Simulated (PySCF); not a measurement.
Fill in the blanks.

Species: C7H8F2.
SMILES: `FC(F)[C@]12C[C@@H]3[C@H](C1)[C@@H]32`

Conformer (atom-mapped SMILES and torsion angles): `[F:1][CH:2]([F:3])[C@:4]12[CH2:5][C@@H:6]3[C@H:7]([CH2:8]1)[C@H:9]23`: F1–C2–C4–C5 -54°.

```csv
property,level,value
point group,PBE0-D3(BJ)/def2-SVP,?
"rotational constants A, B, C",PBE0-D3(BJ)/def2-SVP,?
dipole moment,wB97X-D/def2-SVPD,?
HOMO energy,wB97X-D/def2-SVPD,-9.44 eV
LUMO energy,wB97X-D/def2-SVPD,?
lowest singlet excitation,TDDFT wB97X-D/def2-SVPD,"7.75 eV (160 nm, f = 0.002)"
strongest line among the 6 lowest singlet transitions,TDDFT wB97X-D/def2-SVPD,?
static isotropic polarisability,wB97X-D/def2-SVPD,?
electronic spatial extent ⟨r²⟩ about the centre of nuclear charge,wB97X-D/def2-SVPD,?
```

Electronic properties: PySCF, gas phase, density fitting. Geometry: PBE0-D3(BJ)/def2-SVP, one conformer, isolated molecule.

(1) The electronic spatial extent ⟨r²⟩ about the centre of nuclear charge?

(2) The static isotropic polarisability?

(3) The rotational constants A, B, C?

(4) Give the point group.

(5) What is the strongest line among the 6 lowest singlet transitions?

(6) The dipole moment?

(7) The LUMO energy?

Results:

(1) 1020 bohr².

(2) 73.7 au.

(3) 3.179, 1.433, 1.214 GHz.

(4) Cs.

(5) S5 at 8.37 eV (148 nm, f = 0.012).

(6) 2.13 D.

(7) 2.41 eV.

The polarisability is 10.92 Å³ as a volume (1 au = 0.148185 Å³), or 1.08 au for each of the 68 electrons. With B = h/(8π²I), that is 505.379 GHz u Å² over I, the principal moments of inertia are 159.0, 352.8 and 416.3 u Å² (most abundant isotopes). The principal polarisabilities are 69.4, 74.1 and 77.5 au; their mean is the isotropic value.

Wall times with 17 atoms in the input: TDDFT wB97X-D/def2-SVPD, 2.4 min; PBE0-D3(BJ)/def2-SVP geometry optimisation, 4.9 min. They ran on one thread (processor not recorded). Each time covers all that its run computed.
